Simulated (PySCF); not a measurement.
CClF, SMILES F[C]Cl (connectivity only; charge and spin as stated), neutral, multiplicity 1. Atoms are numbered in the order given.

```xyz
3

F      0.2907    -1.4672     0.0000
C     -0.6754    -0.5973     0.0000
Cl     0.0845     0.9876     0.0000
```

Coordinates come from a r2SCAN-D4/def2-TZVP optimisation. The isomer is the one that the SMILES or the coordinates give; other isomers of the formula were not compared.

Calculation: PBE0/def2-TZVPD (PySCF).

Mulliken values depend strongly on the basis, most of all with diffuse functions as here. Atomic charges (e):

```json
[
 {"atom": "F1", "Mulliken": "-0.03", "IAO": "-0.16", "meta-Löwdin": "-0.14"},
 {"atom": "C2", "Mulliken": "0.13", "IAO": "0.13", "meta-Löwdin": "0.12"},
 {"atom": "Cl3", "Mulliken": "-0.10", "IAO": "0.04", "meta-Löwdin": "0.02"}
]
```
